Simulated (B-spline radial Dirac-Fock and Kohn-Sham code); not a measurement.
## Characteristic X-ray lines: Db³⁵⁺

System: Db³⁵⁺, [Xe] 4f14 5d2 (predicted ground configuration).

Calculated with a radial finite-basis atomic code, using Dirac-Fock energy differences between relaxed states, corrected for Breit and QED terms. A line energy is the difference of two single-hole energies; the list is a selection of electric-dipole transitions between resolved j subshells. No correlation.

| line | energy (keV) | wavelength (Å) |
| --- | --- | --- |
| Kβ2' | 159.158 | 0.077900 |
| Kβ2'' | 158.646 | 0.078151 |
| Kβ1 | 154.551 | 0.080222 |
| Kβ3 | 152.752 | 0.081167 |
| Kα1 | 137.334 | 0.090279 |
| Kα2 | 129.858 | 0.095477 |
| Lγ4 | 31.728 | 0.39078 |
| Lγ3 | 30.318 | 0.40895 |
| Lγ2 | 29.807 | 0.41596 |
| Lγ1 | 29.643 | 0.41826 |
| Lγ5 | 28.568 | 0.43400 |
| Lβ3 | 25.711 | 0.48221 |
| Lβ1 | 25.403 | 0.48808 |
| Lβ4 | 23.912 | 0.51850 |
| Lβ7 | 22.965 | 0.53989 |
| Lη | 22.427 | 0.55283 |
| Lβ2 | 22.255 | 0.55710 |
| Lβ15 | 22.166 | 0.55934 |
| Lβ6 | 21.091 | 0.58785 |
| Lα1 | 18.254 | 0.67921 |
